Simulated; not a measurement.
Program: an electronic-structure code. Geometries: PBE0-D4/def2-TZVP. ΔE: electronic, gas phase. CCSD(T)/CBS adds triple-zeta CCSD(T) − MP2 to the extrapolated MP2 energy (def2 sets, frozen cores). This one scheme is used for every species. Functionals use def2-TZVPP. Each species was taken in one conformer, which may not be the lowest.

`ClBCl` + CH₃SH → `SCBCl` + HCl  (formal exchange of groups at a B–Cl bond)

(1) Is it downhill or uphill in electronic energy at CCSD(T)/CBS, and by how much? (Estimate.)

(2) What do these levels give: r2SCANh-D4, CAM-B3LYP-D4, revPBE, BLYP, r2SCAN0, LC-ωPBE, RPA@PBE/def2-TZVPP, HF/def2-TZVPP, SCS-MP2/def2-TZVPP, CCSD/def2-TZVPP, CCSD(T)/def2-TZVPP, MP2/CBS(def2)? (Best estimate.)

(3) What do rigid-rotor, harmonic-oscillator terms from PBE0-D4/def2-TZVP frequencies (298.15 K, 1 bar) make of the CCSD(T)/CBS value? (An estimate is asked.)

Largest T1 diagnostic among the species: 0.012.

## Answers

(1) Computed: Uphill: ΔE = +82.2 kJ/mol.

(2) The program gave: r2SCANh-D4 87.3, CAM-B3LYP-D4 83.3, revPBE 91.2, BLYP 91.6, r2SCAN0 87.2, LC-ωPBE 83.0, RPA@PBE/def2-TZVPP 82.2, HF/def2-TZVPP 86.7, SCS-MP2/def2-TZVPP 85.7, CCSD/def2-TZVPP 81.7, CCSD(T)/def2-TZVPP 82.7, MP2/CBS(def2) 85.6 kJ/mol.

(3) The calculation gave: ΔZPE = -11.0 kJ/mol, ΔH = +74.3 kJ/mol, ΔS = 1 J/(mol·K), ΔG = +74.1 kJ/mol. Modes under 50 cm⁻¹ make the entropy rough.

From BLYP to BHLYP (50 % exact exchange), in def2-TZVPP and without D4, ΔE moves by −4.6 kJ/mol. Leaving LDA and LC-ωPBE aside and taking each functional with its dispersion term where it has one, the values, not all of them listed here, spread over 4.9 kJ/mol, from CAM-B3LYP-D4 to B2PLYP. LDA lies −6.3 kJ/mol from PBE without D4. At CCSD(T), def2-SVP lies +11.9 kJ/mol from the extrapolated value and def2-TZVPP +0.4 kJ/mol.

Wall-clock times of runs on species here (2 to 8 atoms): CCSD(T)/def2-SVP single point (4 runs), 0.1 to 3.8 s each; CAM-B3LYP-D4/def2-TZVPP single point (4 runs), 0.25 to 6 s each; B3LYP-D4/def2-TZVPP single point (4 runs), 0.25 to 7.5 s each; r2SCANh-D4/def2-TZVPP single point (4 runs), 0.6 to 7 s each; CCSD(T)/def2-TZVPP single point (4 runs), 0.25 to 73 s each; PBE0-D4/def2-TZVP vibrational analysis (4 runs), 1.5 s to 2.8 min each. They ran on 2 to 4 threads of various AMD EPYC and Intel Xeon processors (where recorded). Some hosts were shared, and the program was a development build.
